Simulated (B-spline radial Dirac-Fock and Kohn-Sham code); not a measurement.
## What relativity does to the binding energies of Lr⁸³⁺

System: the Lr⁸³⁺ ion, configuration [Ar] 3d2.

Both columns are ΔSCF binding energies of the configuration average from a radial B-spline solver: non-relativistic Hartree-Fock with a point nucleus, and Dirac-Fock with a finite nucleus and the Coulomb interaction alone, averaged over the two j levels with weights 2j+1.

| shell | Hartree-Fock (eV) | Dirac-Fock (eV) | shift (eV) | shift (%) |
| --- | --- | --- | --- | --- |
| 1s | 135029.9 | 161715.2 | +26685.33 | +19.76 |
| 2s | 29873.6 | 37674.5 | +7800.92 | +26.11 |
| 2p | 29255.7 | 32138.3 | +2882.58 | +9.85 |
| 3s | 12200.8 | 14566.5 | +2365.73 | +19.39 |
| 3p | 11925.7 | 12961.6 | +1035.91 | +8.69 |
| 3d | 11548.1 | 11705.9 | +157.76 | +1.37 |

Relativity binds 1s, 2s, 2p, 3s, 3p, 3d more strongly, among those listed most of all 2s in relative terms.

Values without a named source are computed, but for edge energies of neutral atoms, which are taken from tables.
